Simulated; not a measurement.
The gradient vanishes at this geometry of Al2(mu-F)2(OH)4 (point group C2h).

```xyz
12

Al    -0.0571     1.1082    -0.8731
Al     0.0568    -1.1080     0.8734
F     -1.1213     0.2063     0.3349
O      0.4250     2.5864    -0.1675
H      0.4273     3.4133    -0.6716
O     -0.5653     0.9758    -2.4951
H     -0.8455     0.1588    -2.9325
F      1.1212    -0.2059    -0.3344
O      0.5653    -0.9762     2.4953
H      0.8464    -0.1596     2.9328
O     -0.4257    -2.5859     0.1673
H     -0.4270    -3.4132     0.6708
```
Charge 0, spin multiplicity 1.

**Question.** A frequency calculation with PBE/def2-SVP, restricted as run follows. What does it show?

**Answer.** Minimum. Modes (cm⁻¹): 40, 71, 80, 162, 181, 189, 195, 204, 213, 214, 232, 254 (the lowest ones).
